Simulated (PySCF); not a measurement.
acetaldehyde (C$_{2}$H$_{4}$O), singlet, at a GFN2-xTB geometry; PySCF with DF-MP2/def2-SVP.

A correct input:

Here is a job for PySCF.
```python
from pyscf import gto, scf, mp

mol = gto.Mole()
mol.atom = '''
    O     1.206726    0.366445    0.006425
    C     0.012482    0.452287    0.003270
    H    -0.488522    1.441926    0.008759
    C    -0.943930   -0.697041   -0.007958
    H    -0.410360   -1.643669   -0.013036
    H    -1.585889   -0.636922    0.869088
    H    -1.580345   -0.624370   -0.888089
'''
mol.basis = 'def2-svp'
mol.charge = 0
mol.spin = 0
mol.verbose = 4
mol.build()

mf = scf.RHF(mol)
mf = mf.density_fit(auxbasis='def2-universal-jkfit')
mf.kernel()

pt = mp.MP2(mf, frozen=3)
pt.kernel()
print('E(MP2) = %.10f' % pt.e_tot)
```

It converges to -153.25600 Eh.

Edit:
```diff
-pt = mp.MP2(mf, frozen=3)
+pt = mp.MP2(mf)
 pt.kernel()
+pt.frozen = 3
 print('E(MP2) = %.10f' % pt.e_tot)
```

Task: What does the program do after this edit?

Result: frozen was set behind kernel(). The run ends without an error, but with the wrong result: -153.26446 Eh against -153.25600 Eh for the correct input (-5.31 kcal/mol). Signs: MP2 correlation energy -0.4640 Eh in place of -0.4555 Eh.

Edit:
```diff
-pt = mp.MP2(mf, frozen=3)
+pt = mp.MP2(mf, frozen=[1, 2, 3])
 pt.kernel()
```

Task: What happens when this is run?

Result: The frozen orbitals were listed from 1, but PySCF counts from 0. The run ends without an error, but with the wrong result: -153.19592 Eh against -153.25600 Eh for the correct input (37.70 kcal/mol). Signs: MP2 correlation energy -0.3954 Eh in place of -0.4555 Eh.

Edit:
```diff
-pt = mp.MP2(mf, frozen=3)
+pt = mf.MP2(frozen=3)
 pt.kernel()
```

Task: What happens when this is run?

Result: frozen was passed through mf.MP2(...) on a density-fitted mean field. The run ends without an error, but with the wrong result: -153.26446 Eh against -153.25600 Eh for the correct input (-5.31 kcal/mol). Signs: MP2 correlation energy -0.4640 Eh in place of -0.4555 Eh.

Edit:
```diff
 pt.kernel()
-print('E(MP2) = %.10f' % pt.e_tot)
+print('E(MP2) = %.10f' % pt.e_corr)
```

Task: What happens when this is run?

Result: pt.e_corr was printed as the total energy. The run ends without an error and prints the correlation energy, -0.45550 Eh, under the name of the total, which is -153.25600 Eh.
